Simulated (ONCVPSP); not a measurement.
**Bi: ONCV pseudisation with PBEsol, scalar-relativistic reference atom.**

- Element: bismuth (Bi)
- Generator: ONCVPSP 4.0.1
- Type: optimised norm-conserving Vanderbilt (ONCV)
- Functional: PBEsol
- Relativity: scalar-relativistic
- Frozen core: [Xe] 4f14
- Valence charge: 15
- Reference configuration: 5d10 6s2 6p3
- Partial waves: 6s: rc 1.65 bohr, ncon 3, nbas 7, qcut 5.1 1/bohr, 1 projector; 6p: rc 2.10 bohr, ncon 5, nbas 8, qcut 3.9 1/bohr, 1 projector; 5d: rc 1.75 bohr, ncon 5, nbas 10, qcut 7.1 1/bohr, 2 projectors, debl 2.1 Ha
- Local potential: polynomial inside 1.25 bohr (lpopt 5, dvloc0 0 Ha)
- Core correction: none

**Question.** Does this generation succeed?

**Answer.** No. ONCVPSP 4.0.1 stopped with "ERROR pspot: first pseudo wave function has node, program will stop": the optimised pseudo-wave of the first projector has a node, so the radial equation cannot be inverted for a potential. It happened in the s channel.

The ONCVPSP run behind this lasted 0.28 s of wall time on one thread (processor not recorded).
